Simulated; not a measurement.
Program: an electronic-structure code. Geometries: PBE0-D4/def2-TZVP. ΔE: electronic, gas phase. CCSD(T)/CBS adds triple-zeta CCSD(T) − MP2 to the extrapolated MP2 energy (def2 sets, frozen cores). Functionals use def2-TZVPP. B3LYP here is the variant with VWN-RPA as its local correlation; programs differ in this. Elements past krypton have def2 core potentials. For Sn outer-core shells are correlated without core-valence functions, which leaves a few kJ/mol of doubt a bond. One conformer a species, not always the lowest.

Reaction (substitution at a C–S bond): `C[O][Sn]([CH3])([F])[S]C` + `CSCO` → `COCSC` + `C[O][Sn]([CH3])([F])[SH]`

Problem. Is it downhill or uphill in electronic energy at CCSD(T)/CBS, and by how much? (An estimate is asked.)

Solution. The program gave: Uphill: ΔE = +0.26 eV.

Problem. What do these levels give: PBE-D4, r2SCAN, B3LYP, HF/def2-TZVPP, MP2/def2-TZVPP, HF/def2-QZVPP? (Best estimate.)

Solution. The calculation gave: PBE-D4 0.24, r2SCAN 0.20, B3LYP 0.18, HF/def2-TZVPP 0.13, MP2/def2-TZVPP 0.25, HF/def2-QZVPP 0.13 eV.

Largest T1 diagnostic among the species: 0.013.

In def2-TZVPP, CCSD(T) changes the Hartree–Fock value by +0.07 eV (the triples alone add +0.01 eV) and MP2 changes it by +0.12 eV.

Wall times of runs on species here: PBE0-D4/def2-TZVP vibrational analysis (3 runs), 2 to 4.2 min each. They ran on 2 to 4 threads of AMD EPYC 7B13 or Arm Neoverse V1 (where recorded), plus one NVIDIA H100 GPU for one of the runs. Some shared hosts and GPUs; development build.
